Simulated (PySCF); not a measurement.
## NQR parameters of Au(SPMe3)(CF3) (C[P+](C)(C)[S-]->[Au][C](F)(F)F, C₄H₉AuF₃PS)

Cartesian coordinates in Å; atom numbers follow the order of the lines, from 1:
```xyz
19

Au    1.359   -0.845   -1.711
S     1.701   -1.068    0.672
P     0.046   -0.036    1.142
C    -1.480   -0.804    0.541
C    -0.097    0.065    2.945
C     0.049    1.668    0.530
H    -2.360   -0.234    0.875
H    -1.527   -1.834    0.922
H    -1.442   -0.837   -0.557
H    -1.000    0.623    3.233
H    -0.140   -0.953    3.356
H     0.795    0.569    3.343
H     0.092    1.643   -0.569
H     0.949    2.174    0.905
H    -0.853    2.201    0.865
C     1.031   -0.630   -3.711
F    -0.218   -1.000   -4.083
F     1.866   -1.357   -4.478
F     1.164    0.649   -4.136
```

Level of theory for the field gradients with picture change: PBE0/pcSseg-1 (x2c-TZVPall-2c with s functions decontracted on Au, pcSseg-1 with s functions decontracted on P, pcSseg-1 with s functions decontracted on S), spin–orbit X2C-1e with SNSO screening, no solvent, finite nuclei, structure from PBE0-D3(BJ)/def2-SVP (PySCF integrals, density fitting).

Quadrupole moments (barn): 197Au 0.547, 33S -0.0678. Density functionals give field gradients at transition metals only roughly, most of all for d10 centres.

Q: Give Vzz, the asymmetry η and eQq/h.

A: 
```json
{"nucleus": "197Au", "atoms": "Au1", "Vzz (au)": "-6.637", "η": "0.20", "eQq/h (MHz)": "-853.0"}
{"nucleus": "33S", "atoms": "S2", "Vzz (au)": "2.243", "η": "0.60", "eQq/h (MHz)": "-35.7"}
```

Q: Where would the pure NQR of 197Au at Au1 lie?

A: I = 3/2: ν = ½|eQq/h|(1 + η²/3)^½ = 429 MHz, an estimate for the free molecule; solids mostly lie some per cent lower.

Q: What do the heavy atoms' gradients become without picture change?

A: 
```tsv
atoms	with picture change	without
Au1	-6.637	-9.462
```

Vzz in au. Without picture change the untransformed operator acts on decoupled orbitals, whose amplitude near the nucleus is too large.

Time and hardware: the PySCF run behind this (19 atoms in its input) took 28 min (wall time) on one thread of Arm Neoverse V1, with a peak memory of 3 GiB. The host was shared, so the time is rough.
